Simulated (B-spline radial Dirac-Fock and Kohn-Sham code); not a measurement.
Scattering functions of Ho

System: atomic holmium, configuration [Xe] 4f12 6s1 (an excited configuration).

The run's input, task.json:

```json
{"items": [{
  "Z": 67,
  "q": 0,
  "cfg": [[1, 0, 2], [2, 0, 2], [2, 1, 6], [3, 0, 2], [3, 1, 6], [3, 2, 10], [4, 0, 2], [4, 1, 6], [4, 2, 10], [4, 3, 12], [5, 0, 2], [5, 1, 6], [6, 0, 1]],
  "A": 165,
  "rrms": 5.2022,
  "do": ["scatter"],
  "s": [0.0, 0.06, 0.08, 0.09, 0.11, 0.12, 0.15, 0.17, 0.21, 0.24, 0.29, 0.34, 0.4, 0.47, 0.56, 0.66, 0.78, 0.92, 1.09, 1.29, 1.52, 1.8, 2.12],
  "pz": [0, 0.1, 0.2, 0.3, 0.4, 0.5, 0.6, 0.8, 1.0, 1.2, 1.4, 1.6, 1.8, 2.0, 2.5, 3.0, 4.0, 5.0, 7.0, 10.0, 15.0, 20.0, 30.0, 40.0, 60.0, 100.0],
  "hv_scatter": [1000, 5000, 8047.8, 10000, 20000, 30000, 100000, 200000]
}]}
```

Launch: `python xray_run.py task.json out`

The computed values come from an atomic code on a B-spline grid: Dirac-Fock orbitals of the configuration average with a finite nucleus. f₀ is the Fourier transform of the spherical electron density, S the Waller-Hartree incoherent function, and s = sin θ/λ. The electron scattering factor follows from the Mott-Bethe formula f_e = 0.023934 Å⁻¹·(Z − f₀)/s².

```
s (Å⁻¹)      f₀       S  f_e (Å)
      0  67.000   0.000        –
   0.06  65.345   2.084   11.005
   0.08  64.310   3.129   10.061
   0.09  63.748   3.665    9.609
   0.11  62.558   4.768    8.785
   0.12  61.935   5.334    8.419
   0.15  59.965   7.054    7.484
   0.17  58.582   8.184    6.972
   0.21  55.715  10.334    6.125
   0.24  53.541  11.839    5.593
   0.29  50.011  14.182    4.835
   0.34  46.712  16.357    4.200
    0.4  43.127  18.758    3.571
   0.47  39.434  21.273    2.987
   0.56  35.328  24.132    2.417
   0.66  31.424  26.974    1.955
   0.78  27.485  30.058    1.554
   0.92  23.805  33.300    1.221
   1.09  20.498  36.833    0.937
   1.29  17.837  40.509    0.707
   1.52  15.734  44.059    0.531
    1.8  13.715  47.415    0.394
   2.12  11.607  50.270    0.295
```

f₀ starts at the number of electrons, 67, and has fallen to half at s ≈ 0.61 Å⁻¹. The sum of ⟨r²⟩ over the electrons is 72.54 bohr². It fixes the forward electron scattering factor, f_e(0) = (a₀/3)Σ⟨r²⟩ = 12.796 Å.
